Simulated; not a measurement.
Q: The mean radii <r> (bohr) of the occupied orbitals of an atom or ion are listed with their occupations. Calculated with a radial shooting solver on a logarithmic mesh with Libxc functionals: scalar-relativistic Kohn-Sham, PBE, spin-unpolarised, spherical densities, point nucleus.

orbital  occ.      <r>
1s          2  0.01431
2s          2  0.06019
2p          6  0.05567
3s          2   0.1546
3p          6   0.1579
3d         10   0.1434
4s          2   0.3209
4p          6   0.3385
4d         10   0.3412
5s          2   0.5887
5p          6   0.6269
5d          1   0.6573
6s          2   0.9616

Name the element and its charge.

A: Z = 89, actinium, charge +32: Ac32+ in [Xe] 5d1 6s2. The 1s radius gives Z: for a bare nucleus <r> = (2 gamma + 1)/(2Z) with gamma = sqrt(1 - (Z/c)^2), 0.01416 bohr for Z = 89, and screening makes it slightly larger (0.01431 here). The occupations add up to 57, and the charge is Z minus that.

The calculation behind this needed 0.16 s of wall time on one thread (processor not recorded).
